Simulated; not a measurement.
Consider the cleavage of the Si–Ga bond: `[SiH3][GaH][SH]` + `N=C1C[SiH2]1` → `[SiH3]/N=C1\C[SiH2]1` + `[SH][GaH2]`.

Computed with an electronic-structure code on PBE0-D4/def2-TZVP structures; ΔE is electronic, products minus reactants. CBS: MP2 limit from def2 TZ/QZ plus the TZ coupled-cluster correction, frozen cores. DFT in def2-TZVPP. For Ga outer-core shells are correlated without core-valence functions, which leaves a few kJ/mol of doubt a bond. Scalar relativity is left out up to krypton. One conformer a species, not always the lowest.

```tsv
level	ΔE (eV)
B2PLYP	-0.15
PBE	0.03
SCS-MP2/def2-TZVPP	-0.21
CCSD/def2-TZVPP	-0.11
```

Problem. What does CCSD(T)/CBS give? (An estimate is asked.)

Solution. The program gave: -0.10 eV. The listed levels differ from it by -0.05, 0.13, -0.11, -0.01 eV.

Largest T1 diagnostic among the species: 0.014.

The D4 term adds −0.03 eV with B3LYP and −0.02 eV with PBE0; it sums over pairs of atoms, weighted by their polarisabilities, and B3LYP, whose exchange is more repulsive, gets the larger term. In def2-TZVPP, CCSD(T) changes the Hartree–Fock value by +0.14 eV (the triples alone add +0.00 eV) and MP2 changes it by +0.05 eV.

B3LYP here is the variant with VWN-RPA as its local correlation; programs differ in this.

CCSD(T)/CBS has its own doubt, a few kJ/mol and more with outer-core shells, so smaller differences from it don't rank the levels.

Wall-clock times of runs on species here (5 to 12 atoms): PBE0-D4/def2-TZVPP single point (4 runs), 1.5 to 4 s each on 2 to 4 threads; PBE0-D4/def2-TZVP vibrational analysis (3 runs), 30 s to 2.4 min each on 2 threads. They ran on various Arm Neoverse and Intel Xeon processors (where recorded). Some hosts were shared, and the program was a development build.
